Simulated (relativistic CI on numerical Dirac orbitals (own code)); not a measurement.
## Crystal-field levels of Fm4+, 5f10

Calculated by Dirac-Coulomb-Breit CI, separate exchange-only KLI orbitals for each configuration, QED by a radiative potential, valence Slater integrals scaled by 0.8, one configuration in a parametric crystal field (own radial code).

Field parameters in Wybourne normalisation; cubic f-shell fields have B⁴₄ = √(5/14) B⁴₀ and B⁶₄ = −√(7/2) B⁶₀. The field is a parameter set, without covalency.

S and J are read from ⟨S²⟩ = S(S + 1) and ⟨J²⟩ = J(J + 1) of each level; they are not fictitious spins.

Oh, B40 = -8800, B60 = 2590 cm⁻¹, the lowest 10 levels:

```tsv
E (cm⁻¹)	Degeneracy	Irrep	S	J
0.0	2	E	1.79	7.99
20.5	3	T1	1.79	7.99
63.0	3	T2	1.78	7.98
1100	2	E	1.74	7.97
1109	3	T1	1.73	7.96
1118	1	A1	1.72	7.95
1273	3	T2	1.73	7.96
11035	3	T2	1.39	5.27
11331	3	T1	1.51	5.61
11976	3	T1	1.53	5.50
```

D3h, B20 = 2510, B40 = -3140, B60 = -290, B66 = 300 cm⁻¹, the lowest 16 levels:

```
E (cm⁻¹)  Degeneracy     S     J
     0.0           1  1.77  8.00
     3.9           1  1.77  8.00
     9.0           2  1.77  8.00
    88.9           2  1.77  8.00
     191           2  1.76  8.00
     221           2  1.76  8.00
     248           1  1.76  8.00
     333           1  1.76  8.00
     359           2  1.76  8.00
     384           2  1.75  7.99
     391           1  1.75  7.99
   11685           1  1.39  5.04
   11724           1  1.39  5.04
   11730           2  1.40  5.05
   11775           2  1.39  5.03
   11836           2  1.40  5.09
```

C2v, B20 = 2260, B22 = 1180, B40 = 2160, B42 = 300, B44 = -700, B60 = 2500, B62 = 690, B64 = 500, B66 = -1790 cm⁻¹, the lowest 10 levels:

| E (cm⁻¹) | Degeneracy | S | J |
| --- | --- | --- | --- |
| 0.0 | 1 | 1.78 | 7.99 |
| 16.0 | 1 | 1.78 | 7.99 |
| 191 | 1 | 1.77 | 7.99 |
| 209 | 1 | 1.77 | 7.99 |
| 299 | 1 | 1.77 | 8.00 |
| 311 | 1 | 1.77 | 7.99 |
| 461 | 1 | 1.77 | 8.00 |
| 597 | 1 | 1.76 | 7.99 |
| 713 | 1 | 1.76 | 8.00 |
| 727 | 1 | 1.76 | 8.00 |

D3h, B20 = 820, B40 = -50, B60 = -860, B66 = 440 cm⁻¹, the lowest 16 levels:

| E (cm⁻¹) | Degeneracy | S | J |
| --- | --- | --- | --- |
| 0.0 | 2 | 1.77 | 8.00 |
| 46.1 | 1 | 1.77 | 8.00 |
| 82.4 | 1 | 1.76 | 8.00 |
| 116 | 2 | 1.76 | 8.00 |
| 145 | 2 | 1.76 | 8.00 |
| 159 | 1 | 1.76 | 8.00 |
| 164 | 2 | 1.76 | 8.00 |
| 177 | 1 | 1.76 | 8.00 |
| 221 | 2 | 1.76 | 8.00 |
| 281 | 2 | 1.76 | 8.00 |
| 295 | 1 | 1.76 | 8.00 |
| 11800 | 2 | 1.38 | 5.01 |
| 11815 | 1 | 1.39 | 5.05 |
| 11822 | 1 | 1.39 | 5.02 |
| 11834 | 2 | 1.38 | 5.02 |
| 11842 | 2 | 1.39 | 5.04 |

D3d, B20 = 4230, B40 = 3840, B43 = -3970, B60 = 1460, B63 = 1220, B66 = 2630 cm⁻¹, the lowest 16 levels:

```
E (cm⁻¹)  Degeneracy  Irrep     S     J
     0.0           2      E  1.78  7.99
     283           1     A2  1.77  7.99
     302           2      E  1.77  7.99
     326           2      E  1.77  7.99
     343           1     A1  1.77  7.99
     716           2      E  1.76  7.99
     839           1     A2  1.75  7.98
    1077           1     A1  1.74  7.99
    1122           2      E  1.74  7.99
    1197           2      E  1.74  7.98
    1231           1     A1  1.74  7.98
   11521           2      E  1.40  5.18
   11638           2      E  1.47  5.39
   11683           1     A1  1.38  5.09
   12000           1     A2  1.50  5.47
   12075           2      E  1.48  5.32
```

The next free-ion level lies 11701 cm⁻¹ above the lowest; the field splits the ground level into components whose J stays near 8 as long as their spread is small against that gap.

Levels of this model without a field, named by their leading LS term (the scale mimics covalency, so terms lie below those of the real free ion): 5I_8 0, 3G_5 11701, 5I_7 12663, 3D_2 14049, 5I_6 15022, 3F_4 19510, 3H_4 21002, 3K_8 21599 cm⁻¹.
